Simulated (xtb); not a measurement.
xtb input (GFN-FF):

```bash
xtb mol.xyz --gfnff --opt tight --chrg 0 --uhf 0
```
mol.xyz:
```
2

Cu    -0.00000000    -0.00000000    -0.41954120
F      0.00000000     0.00000000     1.35185499
```

Output:

```
           -------------------------------------------------
          |                Calculation Setup                |
           -------------------------------------------------

          ==================== Thresholds ====================
          CN  :   150.00000
          rep :   500.00000
          disp:  2500.00000
          HB1 :   250.00000
          HB2 :   450.00000

          Pauling EN used:
          Z : 9  EN :  3.98
          Z :29  EN :  1.90
          electric field strengths (au): 0.000

           -------------------------------------------------
          |           Force Field Initialization            |
           -------------------------------------------------

          distances ...
          ----------------------------------------
          generating topology and atomic info file ...
          pair mat ...
          computing topology distances matrix with Floyd-Warshall algo ...
          making topology EEQ charges ...
          #fragments for EEQ constrain: 1
          ----------------------------------------
          generating topology and atomic info file ...
          pair mat ...
          computing topology distances matrix with Floyd-Warshall algo ...
          making topology EEQ charges ...
          #fragments for EEQ constrain: 1
          rings ...
          # BATM   0
          # H in HB   0
          doing iterative Hueckel for 1 subsystem(s) ...

  atom   neighbors  erfCN metchar sp-hybrid imet pi  qest     coordinates
    1  Cu      1    0.96   0.05         2    2    0   0.287   -0.000000   -0.000000   -0.792818
    2  F       1    0.96   0.00         0    0    0  -0.287    0.000000    0.000000    2.554636

          #atoms :   2
          #bonds :   1
          #angl  :   0
          #tors  :   0
          #nmol  :   1
          #optfrag :   1
           -------------------------------------------------
          |                   G F N - F F                   |
          |          A general generic force-field          |
          |                  Version 1.0.3                  |
           -------------------------------------------------
          Number of HB bonds (bound hydrogen)     0
          Number of HB bonds (unbound hydrogen)   0
          Number of XB bonds                      0

 E+G (total)                   0 d,  0 h,  0 min,  0.000 sec
 distance/D3 list               ...        0 min,  0.000 sec (  1.452%)
 non bonded repulsion           ...        0 min,  0.000 sec ( 12.457%)
 dCN                            ...        0 min,  0.000 sec (  2.730%)
 EEQ energy and q               ...        0 min,  0.000 sec ( 18.305%)
 D3                             ...        0 min,  0.000 sec ( 21.289%)
 EEQ gradient                   ...        0 min,  0.000 sec (  3.481%)
 bonds                          ...        0 min,  0.000 sec (  6.140%)
 bend and torsion               ...        0 min,  0.000 sec (  1.488%)
 bonded ATM                     ...        0 min,  0.000 sec (  0.683%)
 HB/XB (incl list setup)        ...        0 min,  0.000 sec ( 13.068%)

         :::::::::::::::::::::::::::::::::::::::::::::::::::::
         ::                     SUMMARY                     ::
         :::::::::::::::::::::::::::::::::::::::::::::::::::::
         :: total energy              -0.147663182161 Eh    ::
         :: gradient norm              0.001201524577 Eh/a0 ::
         ::.................................................::
         :: bond energy               -0.119519614987 Eh    ::
         :: angle energy               0.000000000000 Eh    ::
         :: torsion energy             0.000000000000 Eh    ::
         :: repulsion energy           0.001062622382 Eh    ::
         :: electrostat energy        -0.029013221636 Eh    ::
         :: dispersion energy         -0.000192967920 Eh    ::
         :: HB energy                  0.000000000000 Eh    ::
         :: XB energy                  0.000000000000 Eh    ::
         :: bonded atm energy          0.000000000000 Eh    ::
         :: external energy            0.000000000000 Eh    ::
         :: add. restraining           0.000000000000 Eh    ::
         :: total charge               0.000000000000 e     ::
         :::::::::::::::::::::::::::::::::::::::::::::::::::::

      -----------------------------------------------------------
     |                   =====================                   |
     |                        A N C O P T                        |
     |                   =====================                   |
     |               Approximate Normal Coordinate               |
     |                Rational Function Optimizer                |
      -----------------------------------------------------------
      -----------------------------------------------------------
     |                   =====================                   |
     |                        A N C O P T                        |
     |                   =====================                   |
     |               Approximate Normal Coordinate               |
     |                Rational Function Optimizer                |
      -----------------------------------------------------------

          ...................................................
          :                      SETUP                      :
          :.................................................:
          :   optimization level             tight          :
          :   max. optcycles                   200          :
          :   ANC micro-cycles                  20          :
          :   degrees of freedom                 1          :
          :.................................................:
          :   RF solver                   davidson          :
          :   write xtbopt.log                true          :
          :   linear (good luck)              true          :
          :   energy convergence         0.1000000E-05 Eh   :
          :   grad. convergence          0.8000000E-03 Eh/α :
          :   maxmium RF displ.          1.0000000          :
          :   Hlow (freq-cutoff)         0.1000000E-01      :
          :   Hmax (freq-cutoff)         5.0000000          :
          :   S6 in model hess.         20.0000000          :
          ...................................................

generating ANC from exact Hessian ...
Using GFN-FF Lindh-Hessian
 Shifting diagonal of input Hessian by    0.0000000000000000
 Lowest  eigenvalues of input Hessian
    0.000000    0.000000    0.000000    0.000000    0.000000    0.993525
 Highest eigenvalues
    0.000000    0.000000    0.000000    0.000000    0.000000    0.993525

........................................................................
.............................. CYCLE    1 ..............................
........................................................................
     iter. time                 ...        0 min,  0.000 sec
 * total energy  :    -0.1476632 Eh     change        0.0000000E+00 Eh
   gradient norm :     0.0012015 Eh/α   predicted     0.0000000E+00 (   0.00%)
   displ. norm   :     0.0018140 α      lambda       -0.1452506E-05
   maximum displ.:     0.0018140 α      in ANC's #1, #1, #1, ...

........................................................................
.............................. CYCLE    2 ..............................
........................................................................
     iter. time                 ...        0 min,  0.000 sec
 * total energy  :    -0.1476650 Eh     change       -0.1841478E-05 Eh
   gradient norm :     0.0008286 Eh/α   predicted    -0.7265351E-06 ( -60.55%)
   displ. norm   :     0.0040301 α      lambda       -0.2223592E-05
   maximum displ.:     0.0040301 α      in ANC's #1, #1, #1, ...

........................................................................
.............................. CYCLE    3 ..............................
........................................................................
     iter. time                 ...        0 min,  0.000 sec
 * total energy  :    -0.1476667 Eh     change       -0.1664012E-05 Eh
   gradient norm :     0.0000036 Eh/α   predicted    -0.1113080E-05 ( -33.11%)
   displ. norm   :     0.0000175 α      lambda       -0.9831713E-09
   maximum displ.:     0.0000175 α      in ANC's #1, #1, #1, ...

........................................................................
.............................. CYCLE    4 ..............................
........................................................................
     iter. time                 ...        0 min,  0.000 sec
 * total energy  :    -0.1476667 Eh     change       -0.3157935E-10 Eh
   gradient norm :     0.0000000 Eh/α   predicted    -0.2111700E-10 ( -33.13%)
   displ. norm   :     0.0000001 α      lambda       -0.4472671E-08
   maximum displ.:     0.0000001 α      in ANC's #1, #1, #1, ...

   *** GEOMETRY OPTIMIZATION CONVERGED AFTER 4 ITERATIONS ***

------------------------------------------------------------------------
 total energy gain   :        -0.0000035 Eh       -0.0022 kcal/mol
 total RMSD          :         0.0041200 a0        0.0022 Å
 total power (kW/mol):        -0.0023009 (step)  -17.9603 (real)
------------------------------------------------------------------------

 ANCopt (total)                0 d,  0 h,  0 min,  0.001 sec
 optimizer setup                ...        0 min,  0.000 sec ( 12.764%)
 model hessian                  ...        0 min,  0.000 sec (  3.915%)
 ANC generation                 ...        0 min,  0.000 sec ( 16.111%)
 coordinate transformation      ...        0 min,  0.000 sec (  2.672%)
 single point calculation       ...        0 min,  0.000 sec ( 14.204%)
 optimization log               ...        0 min,  0.000 sec ( 12.938%)
 hessian update                 ...        0 min,  0.000 sec (  1.118%)
 rational function              ...        0 min,  0.000 sec ( 16.538%)

================
 final structure:
================
2
 xtb: 6.7.1
Cu           0.00000000000000       -0.00000000000000       -0.41736097179994
F            0.00000000000000        0.00000000000000        1.34967476179994
Note: The following floating-point exceptions are signalling: IEEE_UNDERFLOW_FLAG IEEE_DENORMAL
normal termination of xtb

 Bond Distances (Angstroems)
 ---------------------------
Cu1-F2=1.7670        F2-Cu1=1.7670
 Cu F  Rav=1.7670 sigma=0.0000  Rmin=1.7670  Rmax=1.7670     1

 selected bond angles (degree)
 --------------------

 selected dihedral angles (degree)
 ---------------------------------

           -------------------------------------------------
          |                Final Singlepoint                |
           -------------------------------------------------
         :::::::::::::::::::::::::::::::::::::::::::::::::::::
         ::                     SUMMARY                     ::
         :::::::::::::::::::::::::::::::::::::::::::::::::::::
         :: total energy              -0.147666687683 Eh    ::
         :: gradient norm              0.000000010954 Eh/a0 ::
         ::.................................................::
         :: bond energy               -0.119528322189 Eh    ::
         :: angle energy               0.000000000000 Eh    ::
         :: torsion energy             0.000000000000 Eh    ::
         :: repulsion energy           0.001107520757 Eh    ::
         :: electrostat energy        -0.029052926875 Eh    ::
         :: dispersion energy         -0.000192959376 Eh    ::
         :: HB energy                  0.000000000000 Eh    ::
         :: XB energy                  0.000000000000 Eh    ::
         :: bonded atm energy          0.000000000000 Eh    ::
         :: external energy            0.000000000000 Eh    ::
         :: add. restraining           0.000000000000 Eh    ::
         :: total charge               0.000000000000 e     ::
         :::::::::::::::::::::::::::::::::::::::::::::::::::::

           -------------------------------------------------
          |                Property Printout                |
           -------------------------------------------------

molecular dipole:
                 x           y           z       tot (Debye)
 q only:        0.000      -0.000      -0.886       2.251
           -------------------------------------------------
          |                Geometry Summary                 |
           -------------------------------------------------

      molecular mass/u    :       82.5444431
   center of mass at/Å    :        0.0000000      -0.0000000      -0.0106606
  moments of inertia/u·Å² :        0.1566257E-59   0.4566763E+02   0.4566763E+02
rotational constants/cm⁻¹ :        0.1076300E+62   0.3691374E+00   0.3691374E+00

 * 1 selected distances

     #   Z          #   Z                                           value/Å
     0   0          0   0                                         0.0000000 (max)

 * 0 distinct bonds (by element types)

   Z      Z             #   av. dist./Å        max./Å        min./Å

optimized geometry written to: xtbopt.xyz

           -------------------------------------------------
          | TOTAL ENERGY               -0.147666687683 Eh   |
          | GRADIENT NORM               0.000000010954 Eh/α |
           -------------------------------------------------
########################################################################
[WARNING] Runtime exception occurred
-1- gfnff_setup: Could not read topology file.
########################################################################

------------------------------------------------------------------------
------------------------------------------------------------------------
 total:
 SCF:
 ANC optimizer:
```
